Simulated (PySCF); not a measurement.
NICS in isomers of [C6H7N2]-.

Probes without a nucleus sit at each ring's centroid and 1 Å off its mean plane on both sides; NICS is minus the shielding there, NICSzz its component along the normal. Level: GIAO PBE0/pcSseg-1 (PySCF, non-relativistic, gas phase) on the GFN2-xTB geometries, one conformer each. Atom numbers follow the mapped SMILES.

Task: Order these rings by mean NICS(1)zz, lowest (most negative) first (ppm).
A. ring C4–C5–N6–C7–N8 in `[CH2:1]=[C:2]([CH3:3])[c:4]1[cH:5][n-:6][cH:7][n:8]1` (charge -1)
B. ring C1–C2–N3–C4–N8 in `[cH:1]1[cH:2][n-:3][c:4]([CH:5]2[CH2:6][CH2:7]2)[n:8]1` (charge -1)
C. ring C3–C4–C5–C7–N8 in `[CH2:1]=[CH:2][c:3]1[cH:4][c:5]([NH2:6])[cH:7][n-:8]1` (charge -1)

Result: B (-32.6), A (-30.3), C (-25.7).

```json
{"SMILES": "c1c[n-]c(C2CC2)n1", "ring": "5-membered ring with 2 N; formal bonds all aromatic", "NICS(0)": "-12.0", "NICS(1)": "-12.1", "NICS(1)zz": "-32.6", "HOMA": "0.97", "rms pucker (Å)": "0.00", "ring atoms with four or more neighbours": "0"}
{"SMILES": "C=C(C)c1c[n-]cn1", "ring": "5-membered ring with 2 N; formal bonds all aromatic", "NICS(0)": "-10.6", "NICS(1)": "-11.4", "NICS(1)zz": "-30.3", "HOMA": "0.96", "rms pucker (Å)": "0.00", "ring atoms with four or more neighbours": "0"}
{"SMILES": "C=Cc1cc(N)c[n-]1", "ring": "5-membered ring with N; formal bonds all aromatic", "NICS(0)": "-11.2", "NICS(1)": "-10.3", "NICS(1)zz": "-25.7", "HOMA": "0.96", "rms pucker (Å)": "0.00", "ring atoms with four or more neighbours": "0"}
```

NICS(0) gives another order. The isotropic NICS(1) gives the same order. HOMA uses Krygowski's 1993 parameters. NICS(1) and NICS(1)zz are means over the two faces.

Cost: 3 timed runs behind this (PBE0/pcSseg-1 NMR shielding; inputs of 15 atoms) took 23 to 40 s of wall time each, on one thread of Arm Neoverse N1 or Arm Neoverse V2. The hosts were shared, so the times are rough.
